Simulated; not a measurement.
The gradient vanishes at this geometry of [Si(O)H3]−.

```xyz
5

Si     0.0520     0.0000     0.0000
O      1.6457     0.0000     0.0000
H     -0.0704     1.5730     0.0000
H     -1.5570     0.0000     0.0000
H     -0.0704    -1.5730     0.0000
```
Charge -1, spin multiplicity 1.

Task: A frequency calculation with PBE/def2-TZVPD, restricted follows. What does it show?

Result: First-order saddle, 923i cm⁻¹. Harmonic wavenumbers (cm⁻¹): 923i, 707, 747, 969, 1008, 1227 (the lowest ones). The lowest imaginary mode moves mainly H4, H3, H5. Stepping along it and relaxing lowers the energy by 228.9 kJ/mol: the bonds are kept, in a shape that is four-coordinate with largest angles of 117° and 117° (that point against this one: H–Si 1.54 against 1.58/1.61 Å; sorted bond angles differing by up to 70°), and the point group is then C3v (minimum).
